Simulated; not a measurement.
Consider the redistribution: `BS[SiH](C)Cl` + `C[SiH2]C1CC1` → `BC1CC1` + `C[SiH2]S[SiH](C)Cl`.

Isolated molecules relaxed with PBE0-D4/def2-TZVP; ΔE leaves out vibrations. CBS: MP2 limit from def2 TZ/QZ plus the TZ coupled-cluster correction, frozen cores. DFT in def2-TZVPP. B3LYP here is the variant with VWN-RPA as its local correlation; programs differ in this. One conformer a species, not always the lowest.

```
         level  ΔE (kJ/mol)
       PBE0-D4         -6.9
      B3LYP-D4         -8.0
        B2PLYP         -3.1
        r2SCAN         -5.2
          PBE0         -3.4
 HF/def2-TZVPP         -7.2
 HF/def2-QZVPP         -7.5
MP2/def2-QZVPP         -8.0
```

Q: What does CCSD(T)/CBS give? (An estimate is asked.)

A: The calculation gave: -6.0 kJ/mol. The listed levels differ from it by -0.9, -2.0, 2.9, 0.8, 2.6, -1.2, -1.5, -2.0 kJ/mol.

Largest T1 diagnostic among the species: 0.012.

The D4 term adds −6.0 kJ/mol with B3LYP and −3.5 kJ/mol with PBE0; it sums over pairs of atoms, weighted by their polarisabilities, and B3LYP, whose exchange is more repulsive, gets the larger term.

CCSD(T)/CBS has its own doubt, a few kJ/mol and more with outer-core shells, so smaller differences from it don't rank the levels.

Wall times of runs on species here: PBE0-D4/def2-TZVP vibrational analysis (2 runs), 1.8 to 2.6 min each. They ran on 2 to 4 threads of Arm Neoverse V1 (where recorded). Some shared hosts; development build.
